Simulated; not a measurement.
A geometry optimisation was started from the structure below. [WF6]+, multiplicity 2.

```xyz
7

W      0.0221     0.0043    -0.0046
F      1.0918    -0.4179    -1.3742
F     -1.1114     0.4499     1.3831
F     -1.1626     0.7695    -1.1604
F     -0.8895    -1.5753    -0.1910
F      0.8755     1.5812     0.1777
F      1.1740    -0.8116     1.1695
```
Charge +1, spin multiplicity 2.

Problem. Does this structure survive relaxation with PBE0/def2-TZVP with def2 ECPs, unrestricted, and what comes out?

Solution. After 16 energy evaluations the energy has fallen by 28.1 kcal/mol and the intended bonds are there, in a shape that is six-coordinate with largest angles of 180° and 163°. The end point (C2v): minimum.

Final distances W1–F2 1.767 Å, W1–F3 2.397 Å, W1–F4 1.802 Å, W1–F5 1.799 Å, W1–F6 1.799 Å, W1–F7 1.802 Å; angles at W1 73, 73, 81, 81, 87, 87, 87, 87, 99, 99, 107, 107, 146, 163, 180°.

No other multiplicity that converged ends lower. At the end point <S²> = 0.75. Spin–orbit coupling is left out, which matters for heavy atoms. Bonds are judged by distance (1.2 times the sum of covalent radii, 1.32 for bridging hydrogen, 1.5 where pieces are held stiffly; atoms across a flat four-ring of two O, N, S or halogen bridges, and doubly bridged s-block atoms, are not joined).
